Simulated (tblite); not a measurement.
H2Al2Br4O2, singlet, at a GFN2-xTB geometry (such geometries of metal compounds can be far from the true shape); GFN1-xTB in tblite.

Input for tblite:
```
$ tblite run mol.xyz --method gfn1 --charge 0 --spin 0 --etemp 2000 --json tblite.json --no-restart

# file mol.xyz
10

Al     1.38701009     0.11233552    -0.00946622
Al    -1.38701009    -0.11233552     0.00946622
O     -0.09847626     1.21491156    -0.01160430
H     -0.17618393     2.17359896    -0.02076126
Br     2.46872936     0.21877286     1.95431315
Br     2.44502965     0.17919805    -1.98784913
O      0.09847626    -1.21491156     0.01160430
H      0.17618393    -2.17359896     0.02076126
Br    -2.44502965    -0.17919805     1.98784913
Br    -2.46872936    -0.21877286    -1.95431315
```

### Question
Write the output that tblite gives for this input, abridged.

### Answer

```
xTB calculator
 | screened Coulomb repulsion
 | Coulomb electrostatics
 |  * isotropic Klopman-Ohno-Mataga-Nishimoto electrostatics
 |  * onsite third-order electrostatics
 | DFT-D3(BJ) dispersion correction

halogen bonding energy   -1.3075273098223E-09 Eh
repulsion energy          1.1360290244019E-01 Eh
dispersion energy        -7.3005245858118E-03 Eh
number of electrons       4.8000000000000E+01 e
integral cutoff           4.0000000000000E+01 bohr

------------------------------------------------------------
  cycle        total energy    energy error   density error
------------------------------------------------------------
      1     -28.84500231837  -2.8951305E+01   5.8609428E-01
      2     -29.04423053524  -1.9922822E-01   2.7656118E-01
      3     -29.05025404300  -6.0235078E-03   9.3334590E-02
      4     -29.05285782724  -2.6037842E-03   3.2052094E-02
      5     -29.05581412291  -2.9562957E-03   1.0949990E-02
      6     -29.05523818187   5.7594104E-04   1.7235650E-02
      7     -29.05622347304  -9.8529117E-04   9.2486688E-04
      8     -29.05622614837  -2.6753328E-06   2.4513670E-04
      9     -29.05622635004  -2.0166679E-07   9.1363273E-06
------------------------------------------------------------

electronic energy        -2.9162528726585E+01 Eh
total energy             -2.9056226350038E+01 Eh

Post processing:
 | Mayer-Wiberg bond orders

[Info] JSON dump of results written to 'tblite.json'
```
